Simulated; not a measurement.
CH6O4Sn (`C[O][Sn]([OH])([OH])[OH]`). Charge 0, multiplicity 1. Sn takes the def2 core potential.

Cartesian coordinates in Å:
```
C 1.526 1.388 0.185
O 0.551 0.874 -0.700
Sn -0.685 -0.517 -0.146
O -2.054 -0.538 -1.523
O 0.052 -2.313 -0.011
O -1.301 -0.084 1.644
H 1.960 2.276 -0.281
H 2.333 0.667 0.363
H 1.100 1.681 1.151
H -2.033 0.258 -2.062
H -0.073 -2.824 -0.816
H -1.376 -0.868 2.195
```

Q: List the harmonic frequencies (cm⁻¹, unscaled) at PBE0-D4/def2-TZVP. (An estimate is asked.)

A: the program gave: 45, 89, 98, 130, 146, 172, 181, 194, 224, 245, 265, 575, 637, 647, 660, 858, 874, 879, 1106, 1177, 1194, 1476, 1493, 1500, 3012, 3077, 3105, 3879, 3881, 3883.

Q: Is this a minimum?

A: Yes, all 30 modes are real.

Q: Give the ideal-gas thermochemistry at 298.15 K and 1 bar (rigid rotor, harmonic oscillator; point group C1, symmetry number 1).

A: Zero-point energy 213.5 kJ/mol; H(298) − E = 243.8 kJ/mol; entropy 428.1 J/(mol·K), of which translation 175.0, rotation 117.5, vibration 135.5; G(298) − E = 116.2 kJ/mol. Modes under 100 cm⁻¹ are hindered rotations or soft bends, so the harmonic entropy is rough.

Wall-clock times of runs on this molecule (12 atoms): PBE0-D4/def2-TZVP relaxation, 2.9 min; PBE0-D4/def2-TZVP vibrational analysis, 4.5 min. They ran on 4 threads of Arm Neoverse V2. The hosts were shared with other jobs. The program was a development build.
